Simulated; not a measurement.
The fermium ion Fm+, 99 electrons, occupied as [Rn] 5f12 7s1 (the NIST ground configuration). Calculated with a radial shooting solver on a logarithmic mesh with Libxc functionals: Dirac Kohn-Sham, HCTH/407, spin-unpolarised, spherical densities, finite nucleus; open shells fill j = l - 1/2 first; Fermi nuclear charge, rms radius 5.89 fm (estimated from 0.836 A^(1/3) + 0.57 fm).

Unscreened Slater integrals over Kohn-Sham orbitals (hartree). Large and small components are both included.

integral            value
F0(7s1/2,7s1/2)   0.25231
F0(7s1/2,5f7/2)   0.32133
G3(7s1/2,5f7/2)  0.017458
F0(7s1/2,5f5/2)   0.32229
G3(7s1/2,5f5/2)  0.015962
F0(7s1/2,6p3/2)   0.30998
G1(7s1/2,6p3/2)  0.039264
F0(5f7/2,5f7/2)   0.81291
F2(5f7/2,5f7/2)   0.39613
F4(5f7/2,5f7/2)   0.25679
F6(5f7/2,5f7/2)   0.18797
F0(5f7/2,5f5/2)   0.82774
F2(5f7/2,5f5/2)   0.40419
F4(5f7/2,5f5/2)   0.26232
G2(5f7/2,5f5/2)   0.40349
G4(5f7/2,5f5/2)   0.26196
G6(5f7/2,5f5/2)   0.19188
F0(5f7/2,6p3/2)   0.61536
F2(5f7/2,6p3/2)   0.25831
G2(5f7/2,6p3/2)   0.16312
G4(5f7/2,6p3/2)   0.11997
F0(5f5/2,5f5/2)   0.84327
F2(5f5/2,5f5/2)   0.41307
F4(5f5/2,5f5/2)   0.26851
F0(5f5/2,6p3/2)   0.62139
F2(5f5/2,6p3/2)   0.25559
G2(5f5/2,6p3/2)   0.15480
G4(5f5/2,6p3/2)   0.11489
F0(6p3/2,6p3/2)   0.53661
F2(6p3/2,6p3/2)   0.29179

Timing: the run behind this needed 0.16 s of wall time on one thread (processor not recorded).
